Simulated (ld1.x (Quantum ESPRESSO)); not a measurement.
Plane-wave convergence, TM potential for Ni

```
Element                 : Ni
Generator               : ld1.x (Quantum ESPRESSO) 7.5
Type                    : norm-conserving Troullier–Martins (Kleinman–Bylander form)
Functional              : PBEsol
Relativity              : scalar-relativistic
Frozen core             : [Ar]
Valence charge          : 10
Reference configuration : 3d8 4s2 4p0
Partial waves           : 4p (bound, empty): rc 3.20 bohr; 3d (bound): rc 1.25 bohr; 4s (bound): rc 2.30 bohr
Local potential         : the s channel
Core correction         : none
```

The pseudo-atom Hamiltonian at the reference potential is diagonalised in spherical Bessel functions j_l(qr) that vanish at 20 bohr, with q² up to the cutoff. All-electron valence levels (Ry): 4p -0.0876, 3d -0.6542, 4s -0.4162.

Problem. How do the lowest levels (Ry) of each channel move with the cutoff, and are there ghosts?

Solution.

```tsv
cutoff (Ry)	p #1	d #1	d #2	s #1	s #2	f #1	Σ f·Δε (mRy)
8	-0.0875	0.0641	0.1505	-0.4121	0.0069	0.1135	5754.8
18	-0.0876	0.0641	0.1504	-0.4150	0.0067	0.1135	5748.9
35	-0.0876	0.0640	0.1497	-0.4161	0.0066	0.1135	5745.9
55	-0.0876	0.0632	0.1438	-0.4162	0.0066	0.1135	5738.8
90	-0.0876	-0.4470	0.0655	-0.4162	0.0066	0.1135	1657.5
140	-0.0876	-0.6511	0.0652	-0.4162	0.0066	0.1135	24.3
230	-0.0876	-0.6540	0.0652	-0.4162	0.0066	0.1135	1.8
400	-0.0876	-0.6542	0.0652	-0.4162	0.0066	0.1135	0.0
```

Result: no extra level below or beside the all-electron valence levels (p, d, s, f tested); 10 mRy is reached at 160 Ry and 1 mRy at 300 Ry.

Its largest configuration-test error is -1760 meV.

Cost: the calculation behind this needed 1.9 s of wall time on one thread (processor not recorded).
